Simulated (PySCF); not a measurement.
This PySCF input asks for the NMR shieldings of `C=C[Si](P)(C[SiH3])C[SiH3]`, C4H15PSi3; the geometry comes from GFN2-xTB.

```python
import basis_set_exchange as bse
import numpy as np
from pyscf import gto, dft
from pyscf.prop import nmr

atoms = """
C     0.676912    3.222556    0.028894
C     0.897401    1.983979   -0.377686
Si   -0.080368    0.488888    0.252051
P    -1.338712    1.232909    1.984318
C    -1.281596   -0.147174   -1.090281
Si   -2.390388   -1.592526   -0.554174
C     1.153218   -0.890393    0.747330
Si    2.172271   -1.654362   -0.663506
H    -0.093128    3.437946    0.756506
H     1.235500    4.073054   -0.332042
H     1.674750    1.798278   -1.107953
H    -1.497551   -0.015532    2.555014
H    -0.248947    1.518171    2.786122
H    -0.704302   -0.441120   -1.966025
H    -1.918636    0.679964   -1.403283
H    -3.200159   -1.210420    0.605594
H    -1.558354   -2.751237   -0.203722
H    -3.273659   -1.955480   -1.666323
H     1.838137   -0.491203    1.497245
H     0.599385   -1.691427    1.239116
H     2.979131   -0.619420   -1.316365
H     3.064844   -2.677012   -0.105553
H     1.289501   -2.271453   -1.655197
"""
names = dict.fromkeys(["C", "Si", "P", "H"], "pcSseg-1")
basis = {el: gto.basis.parse(bse.get_basis(n, elements=[el], fmt="nwchem")) for el, n in names.items()}
mol = gto.M(atom=atoms, basis=basis, charge=0, verbose=0)
mf = dft.RKS(mol, xc="PBE0")
mf.grids.level = 2
mf.grids.alignment = dft.numint.BLKSIZE   # the property module wants whole blocks of grid points
mf.conv_tol = 1e-9
mf.kernel()

calc = nmr.RKS(mf)   # GIAO
C = mf.mo_coeff
Co = C[:, mf.mo_occ > 0]
resp = mf.gen_response(singlet=True, hermi=2)
def vind(x):   # induced exchange potential for any number of trial vectors
    d = np.einsum("pi,xij,qj->xpq", C, 2 * x.reshape(-1, C.shape[1], Co.shape[1]), Co, optimize=True)
    return np.einsum("xpq,pi,qj->xij", resp(d - d.transpose(0, 2, 1)), C, Co, optimize=True).ravel()
mo1, _ = nmr.rhf.solve_mo1(calc, with_cphf=vind)
sigma = calc.kernel(mo1)
for i, s in enumerate(sigma):   # ppm
    print("%2d %-2s %9.2f" % (i, mol.atom_pure_symbol(i), np.trace(s) / 3))
```

Question: What does it print?

Answer: 
```
 0 C      45.39
 1 C      40.64
 2 Si    343.28
 3 P     596.43
 4 C     191.46
 5 Si    427.06
 6 C     188.33
 7 Si    428.25
 8 H      25.67
 9 H      25.34
10 H      24.98
11 H      30.71
12 H      30.74
13 H      31.50
14 H      31.83
15 H      27.94
16 H      27.86
17 H      27.64
18 H      31.71
19 H      31.59
20 H      27.70
21 H      27.61
22 H      27.80
```

These numbers come from an equivalent density-fitted implementation of the same equations, which agrees with the script to about 0.01 ppm for H and up to a few tenths of a ppm for heavy atoms, so last digits may differ.

Size and cost of the density-fitted run: 239 basis functions, 3.8 min wall time (3.3 min CPU) on 1 thread of an Intel Xeon, shared host; peak memory 1.1 GiB.
